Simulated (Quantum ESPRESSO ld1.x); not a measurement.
The run below uses ld1.x (Quantum ESPRESSO 7.5).

```
 &input
    atom='Es',
    iswitch=1,
    rel=1,
    dft='REVPBE',
    config='[Rn] 5f11',
    verbosity='high',
    prefix='ld1',
    max_out_wfc=37,
    file_charge='ld1.rho',
 /
```

Command: `OMP_NUM_THREADS=1 ld1.x < ld1.in > ld1.out`

Standard output:

```
     Program LD1 v.7.5 starts

     --------------------------- All-electron run ----------------------------

     scalar relativistic calculation

     atomic number is 99.00
     dft =REVPBE   lsd =0 sic =0 latt =0  beta=0.20 tr2=1.0E-14
     Exchange-correlation= REVPBE
                           (   1   4   4   4   0   0   0)
     mesh =2151 r(mesh) =  99.97100 a.u. xmin = -8.00 dx = 0.00800
     1 Ry =  13.60569312 eV, c = 137.03599908

     n l     nl                  e(Ry)          e(Ha)          e(eV)
     1 0     1S 1( 2.00)  -10245.230595443   -5122.615297721-139393.4634559
     2 0     2S 1( 2.00)   -1972.303091677    -986.151545839 -26834.5506109
     2 1     2P 1( 6.00)   -1588.659606947    -794.329803473 -21614.8150890
     3 0     3S 1( 2.00)    -510.083768326    -255.041884163  -6940.0432189
     3 1     3P 1( 6.00)    -405.515891600    -202.757945800  -5517.3247776
     4 0     4S 1( 2.00)    -136.075772048     -68.037886024  -1851.4051960
     4 1     4P 1( 6.00)    -102.076182566     -51.038091283  -1388.8172152
     3 2     3D 1(10.00)    -325.774539242    -162.887269621  -4432.3884082
     5 0     5S 1( 2.00)     -31.897131339     -15.948565670   -433.9825805
     5 1     5P 1( 6.00)     -21.055550511     -10.527775255   -286.4753588
     4 2     4D 1(10.00)     -71.699716849     -35.849858424   -975.5243444
     6 0     6S 1( 2.00)      -5.343430327      -2.671715164    -72.7010733
     5 2     5D 1(10.00)     -10.721462006      -5.360731003   -145.8729219
     4 3     4F 1(14.00)     -40.782729682     -20.391364841   -554.8773048
     6 1     6P 1( 6.00)      -2.865308670      -1.432654335    -38.9845105
     5 3     5F 1(11.00)      -1.393051978      -0.696525989    -18.9534377

     final scf error:  4.0E-15 reached in  37 iterations

     Etot =  -67661.978984 Ry,  -33830.989492 Ha, -920588.122157 eV

     Ekin =   82667.671889 Ry,   41333.835945 Ha, 1124750.974921 eV
     Encl = -174051.801765 Ry,  -87025.900882 Ha,-2368095.402314 eV
     Eh   =   24803.935281 Ry,   12401.967640 Ha,  337474.731670 eV
     Exc  =   -1081.784390 Ry,    -540.892195 Ha,  -14718.426434 eV

     normalization and overlap integrals

     s(1S/1S) =  1.000000  <r> =   0.0122  <r2> =    0.0002  r(max) =   0.0070
     s(1S/2S) = -0.065558
     s(1S/3S) = -0.028450
     s(1S/4S) = -0.014592
     s(1S/5S) = -0.007564
     s(1S/6S) = -0.003361
     s(2S/2S) =  1.000000  <r> =   0.0510  <r2> =    0.0031  r(max) =   0.0430
     s(2S/3S) = -0.019047
     s(2S/4S) = -0.009277
     s(2S/5S) = -0.004748
     s(2S/6S) = -0.002103
     s(2P/2P) =  1.000000  <r> =   0.0487  <r2> =    0.0029  r(max) =   0.0375
     s(2P/3P) = -0.013953
     s(2P/4P) = -0.006505
     s(2P/5P) = -0.003196
     s(2P/6P) = -0.001219
     s(3S/3S) =  1.000000  <r> =   0.1320  <r2> =    0.0200  r(max) =   0.1216
     s(3S/4S) = -0.006952
     s(3S/5S) = -0.003408
     s(3S/6S) = -0.001495
     s(3P/3P) =  1.000000  <r> =   0.1382  <r2> =    0.0222  r(max) =   0.1265
     s(3P/4P) = -0.005599
     s(3P/5P) = -0.002635
     s(3P/6P) = -0.000996
     s(4S/4S) =  1.000000  <r> =   0.2837  <r2> =    0.0908  r(max) =   0.2706
     s(4S/5S) = -0.002538
     s(4S/6S) = -0.001081
     s(4P/4P) =  1.000000  <r> =   0.3093  <r2> =    0.1086  r(max) =   0.2931
     s(4P/5P) = -0.002015
     s(4P/6P) = -0.000742
     s(3D/3D) =  1.000000  <r> =   0.1262  <r2> =    0.0186  r(max) =   0.1044
     s(3D/4D) = -0.004111
     s(3D/5D) = -0.001729
     s(5S/5S) =  1.000000  <r> =   0.5773  <r2> =    0.3724  r(max) =   0.5515
     s(5S/6S) = -0.000745
     s(5P/5P) =  1.000000  <r> =   0.6551  <r2> =    0.4815  r(max) =   0.6169
     s(5P/6P) = -0.000503
     s(4D/4D) =  1.000000  <r> =   0.3197  <r2> =    0.1174  r(max) =   0.2955
     s(4D/5D) = -0.001488
     s(6S/6S) =  1.000000  <r> =   1.2752  <r2> =    1.8183  r(max) =   1.1605
     s(5D/5D) =  1.000000  <r> =   0.7581  <r2> =    0.6526  r(max) =   0.6900
     s(4F/4F) =  1.000000  <r> =   0.3100  <r2> =    0.1117  r(max) =   0.2538
     s(4F/5F) = -0.000778
     s(6P/6P) =  1.000000  <r> =   1.6189  <r2> =    2.9541  r(max) =   1.4175
     s(5F/5F) =  1.000000  <r> =   1.1429  <r2> =    1.6180  r(max) =   0.8495

     ------------------------ End of All-electron run ------------------------
```

Run on one thread of a shared host, so times are rough (Intel(R) Xeon(R) Processor @ 2.60GHz): 0.78 s of CPU time, 0.8 s wall, 37 iterations on 2151 mesh points.
